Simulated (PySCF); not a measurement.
This script is equivalent to a calculation on Pu⁵³⁺ (plutonium, charge +53).

```python
from pyscf import gto, scf, dft, mp, cc
mol = gto.M(atom="Pu 0 0 0", charge=53, spin=5, symmetry="D2h",
            basis=gto.etbs([(0, 18, 7.2, 2.5), (1, 14, 9.3, 2.5), (2, 8, 9.3, 2.5), (3, 4, 42, 2.7), (4, 3, 62, 2.7)]),
            nucmod="G")
mf = scf.UHF(mol).sfx2c1e()
mf.irrep_nelec = {'Ag': (8, 6), 'B1g': (2, 1), 'B2g': (2, 1), 'B3g': (2, 1), 'B1u': (3, 3), 'B2u': (3, 3), 'B3u': (3, 3)}
mf.kernel()
```

Problem. What total energy does it give?

Solution. -27499.18377 hartree (calculated).

Problem. Which occupied shell lies highest, and where?

Solution. 4d α, at -3187.2 eV.

Problem. What is ⟨S²⟩, and what would a pure spin state give?

Solution. 8.750, against 8.75.

Spin-orbit coupling, which splits the p, d and f shells strongly at this Z, is absent. Spin-orbit coupling is strong in this species (close to jj coupling), so the high-spin LS determinant is a model state, not a physical level.
